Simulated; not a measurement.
The numbers below are computed, except where a source is named.
Question: Ionisation of Hs, [Rn] 5f14 6d6 7s2, to Hs+, [Rn] 5f14 6d5 7s2, under several functionals. Dirac Kohn-Sham, spin-unpolarised, spherical densities, point nucleus; open shells are shared between the two j in proportion to 2j + 1; a radial shooting solver on a logarithmic mesh with Libxc functionals. The NIST Atomic Spectra Database gives 7.6 eV (semi-empirical). Rank these functionals by the error of their Delta-SCF ionisation energy: PBE; exchange-only PBE; LDA (Slater exchange, VWN5 correlation); LDA (Slater exchange, Perdew-Zunger correlation); PBEsol; BLYP; Wu-Cohen GGA; LDA (Slater exchange, Perdew-Wang correlation); exchange-only LDA.

Answer: From best to worst: exchange-only LDA 8.550 eV (+0.950); exchange-only PBE 8.585 eV (+0.985); BLYP 9.408 eV (+1.808); PBE 9.550 eV (+1.950); PBEsol 9.600 eV (+2.000); Wu-Cohen GGA 9.600 eV (+2.000); LDA (Slater exchange, Perdew-Wang correlation) 9.802 eV (+2.202); LDA (Slater exchange, Perdew-Zunger correlation) 9.804 eV (+2.204); LDA (Slater exchange, VWN5 correlation) 9.804 eV (+2.204). Spin polarisation and multiplet splitting are left out, so open shells lie too high by an amount that depends on their filling. Sharing an open shell by 2j + 1 raises it above the true ground level by a part of the spin-orbit splitting, which enters the differences from NIST.

Beside tabulated values, note that spin-unpolarised runs miss the spin-polarisation part of the exchange energy of open shells.

Run times: 18 timed runs behind this took 0.22 to 0.24 s of wall time each (median 0.23 s), on one thread of Arm Neoverse V2. The hosts were shared, so the times are rough.
